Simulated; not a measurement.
Reaction (formal exchange of groups at a C–O bond): `COC(=O)OC` + `FC(F)F` → `COC(=O)C(F)(F)F` + CH₃OH

Program: an electronic-structure code. Geometries: PBE0-D4/def2-TZVP. ΔE: electronic, gas phase. CBS: MP2 limit from def2 TZ/QZ plus the TZ coupled-cluster correction, frozen cores. This one scheme is used for every species. DFT in def2-TZVPP. B3LYP here is the variant with VWN-RPA as its local correlation; programs differ in this. HSE06 is defined as in plane-wave codes.

`COC(=O)OC`:

Cartesian coordinates in Å:
```
C -0.820 -0.949 1.946
O -0.928 0.060 0.948
C 0.000 0.000 0.000
O 0.885 -0.811 -0.070
O -0.219 0.991 -0.857
C 0.706 1.053 -1.937
H 0.138 -0.878 2.462
H -0.912 -1.941 1.502
H -1.639 -0.765 2.638
H 0.396 1.904 -2.539
H 0.672 0.136 -2.526
H 1.722 1.199 -1.566
```

`FC(F)F`:

Z-matrix (Å, degrees):
```
C
F 1 1.331
F 1 1.331 2 108.5
F 1 1.331 2 108.5 3 -117.7
H 1 1.093 2 110.4 3 121.1
```

`COC(=O)C(F)(F)F`:

Cartesian coordinates in Å:
```
C 0.340 -0.191 -1.841
O 0.403 -0.456 -0.437
C -0.313 0.352 0.322
O -0.994 1.263 -0.040
C -0.147 -0.048 1.804
F 1.132 0.042 2.172
F -0.865 0.747 2.578
F -0.549 -1.305 1.997
H 0.973 -0.939 -2.310
H 0.708 0.813 -2.051
H -0.688 -0.278 -2.194
```

CH₃OH:

Z-matrix (Å, degrees):
```
C
O 1 1.409
H 1 1.097 2 112.4
H 1 1.090 2 107.0 3 -118.5
H 1 1.097 2 112.4 3 123.0
H 2 0.959 1 108.5 3 -61.6
```

| level | ΔE (kcal/mol) | difference from CCSD(T)/CBS |
| --- | --- | --- |
| LDA (SPW92) | 15.4 | 1.3 |
| PBE-D4 | 14.0 | -0.1 |
| revPBE-D4 | 13.7 | -0.4 |
| BLYP-D4 | 13.9 | -0.2 |
| r2SCAN-D4 | 14.9 | 0.8 |
| B97M-V | 14.9 | 0.8 |
| PBE0-D4 | 15.2 | 1.1 |
| r2SCANh-D4 | 15.3 | 1.2 |
| r2SCAN0-D4 | 15.9 | 1.8 |
| HSE06-D4 | 15.2 | 1.1 |
| BHLYP-D4 | 16.5 | 2.4 |
| CAM-B3LYP-D4 | 15.6 | 1.5 |
| ωB97X-V | 15.1 | 1.0 |
| ωB97M-V | 14.5 | 0.4 |
| B2PLYP | 15.2 | 1.1 |
| PBE-QIDH | 16.0 | 1.9 |
| PBE | 14.2 | 0.1 |
| revPBE | 13.9 | -0.2 |
| BLYP | 14.3 | 0.2 |
| r2SCAN | 15.0 | 0.9 |
| PBE0 | 15.4 | 1.3 |
| B3LYP | 15.3 | 1.2 |
| r2SCAN0 | 15.9 | 1.8 |
| HSE06 | 15.3 | 1.2 |
| BHLYP | 16.7 | 2.6 |
| CAM-B3LYP | 15.8 | 1.7 |
| LC-ωPBE | 15.5 | 1.4 |
| RPA@PBE/def2-TZVPP | 13.9 | -0.2 |
| MP2/def2-SVP | 15.9 | 1.8 |
| CCSD(T)/def2-SVP | 15.7 | 1.6 |
| HF/def2-TZVPP | 18.8 | 4.7 |
| MP2/def2-TZVPP | 15.0 | 0.9 |
| SCS-MP2/def2-TZVPP | 15.0 | 0.9 |
| CCSD(T)/def2-TZVPP | 14.7 | 0.6 |
| HF/def2-QZVPP | 18.7 | 4.6 |
| MP2/def2-QZVPP | 14.6 | 0.5 |
| SCS-MP2/def2-QZVPP | 14.6 | 0.5 |
| HF/CBS(def2) | 18.7 | 4.6 |
| MP2/CBS(def2) | 14.4 | 0.3 |
| CCSD/CBS(def2) | 14.5 | 0.4 |
| CCSD(T)/CBS | 14.1 | 0 |

Largest T1 diagnostic among the species: 0.014.

From PBE to PBE0 (25 % exact exchange), in def2-TZVPP and without D4, ΔE moves by +1.2 kcal/mol. In def2-TZVPP, CCSD(T) changes the Hartree–Fock value by −4.1 kcal/mol (the triples alone add −0.4 kcal/mol) and MP2 changes it by −3.8 kcal/mol.

CCSD(T)/CBS has its own doubt, a few kJ/mol and more with outer-core shells, so smaller differences from it don't rank the levels.

Wall times of runs on species here (5 to 12 atoms): revPBE-D4/def2-TZVPP single point (4 runs), 0.6 to 2.1 s each on 2 to 4 threads, plus one NVIDIA H100 GPU for one of the runs; PBE-D4/def2-TZVPP single point (4 runs), 0.65 to 1.8 s each on 2 to 4 threads, plus one NVIDIA H100 GPU for one of the runs; B3LYP-D4/def2-TZVPP single point (4 runs), 0.85 to 2.3 s each on 2 to 4 threads, plus one NVIDIA H100 GPU for one of the runs; r2SCAN0-D4/def2-TZVPP single point (4 runs), 1.3 to 2.4 s each on 2 to 4 threads, plus one NVIDIA H100 GPU for one of the runs; CCSD(T)/def2-TZVPP single point (4 runs), 4.3 s to 1.9 min each on 2 to 4 threads, plus one NVIDIA H100 GPU for one of the runs; CCSD(T)/def2-QZVPP single point (2 runs), 44 to 87 s each on 2 to 4 threads. They ran on various AMD EPYC and Arm Neoverse processors (where recorded). Some hosts and some GPUs were shared, and the program was a development build.
